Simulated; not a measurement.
`C[CH2][In]([F])[SH]` + HCl → `C[CH2][In]([F])[Cl]` + H₂S at 400 K and 1 bar (ligand exchange at the In–S bond).

Gas-phase electronic energies from the program, PBE0-D4/def2-TZVP geometries. CCSD(T)/CBS is the MP2 limit (def2-TZVPP, def2-QZVPP) plus CCSD(T) − MP2 in def2-TZVPP, frozen cores. This one scheme is used for every species. def2 core potentials past Kr. For In outer-core shells are correlated without core-valence functions, which leaves a few kJ/mol of doubt a bond. One conformer a species, not always the lowest.

```csv
species,CCSD(T)/CBS energy (Eh),H − E (kJ/mol),S (J/(mol·K))
`C[CH2][In]([F])[SH]`,-767.16812,237.0,441.1
HCl,-460.38127,29.6,195.4
`C[CH2][In]([F])[Cl]`,-828.58684,212.8,431.0
H₂S,-398.97279,53.4,215.9
```

H − E and S are ideal-gas, rigid-rotor, harmonic terms from PBE0-D4/def2-TZVP, for one conformer and one mirror image of each species. 1 Eh = 2625.50 kJ/mol, R = 8.31446 J/(mol·K).

**Question.** By hand: ΔE, ΔH, ΔS and ΔG.

**Answer.** ΔE = (-828.58684) + (-398.97279) − (-767.16812) − (-460.38127) = -0.01024 Eh = -26.9 kJ/mol. Δ(H − E) = 212.8 + 53.4 − 237.0 − 29.6 = -0.4, so ΔH = -27.3 kJ/mol. ΔS = 431.0 + 215.9 − 441.1 − 195.4 = 10.4 J/(mol·K). ΔG = -27.3 − 400 × (10.4)/1000 = -31.5 kJ/mol.

**Question.** By hand: the equilibrium constant, and the temperature at which ΔG would vanish if ΔH and ΔS stayed fixed.

**Answer.** log₁₀ K = −ΔG/(RT ln 10) = 4.1. ΔH and −TΔS have one sign here, so there is no such temperature.

The number of gas molecules stays the same, so ΔS is small and ΔH decides. A doubt of 5 kJ/mol in ΔE shifts log₁₀ K by 0.7 here. Other conformers and mirror images would add mixing entropy, several J/(mol·K) or more a flexible species. Modes under 60 cm⁻¹, often nearly free rotors, make the harmonic entropy too high. These are equilibria of isolated gas molecules and say nothing of rates. Largest T1 diagnostic: 0.014 (customary marks: 0.02 for closed shells, 0.045 for open ones).

ΔS is within the doubt of such terms, so its sign, and with it that verdict, could turn.

Wall-clock times of runs on species here (2 to 11 atoms): PBE0-D4/def2-TZVPP single point (4 runs), 0.2 to 7 s each on 2 to 4 threads; CCSD(T)/def2-QZVPP single point (2 runs), 0.95 to 8 s each on 2 threads; MP2/def2-QZVPP single point (2 runs), 25 to 47 s each on 4 threads; PBE0-D4/def2-TZVP relaxation (4 runs), 0.6 s to 4.1 min each on 2 to 4 threads; PBE0-D4/def2-TZVP vibrational analysis (4 runs), 1.5 s to 6.2 min each on 2 to 4 threads; CCSD(T)/def2-TZVPP single point (4 runs), 0.25 s to 9.9 min each on 2 to 4 threads. The processor was Arm Neoverse V2 (where recorded). Some hosts were shared with other jobs. The program was a development build.
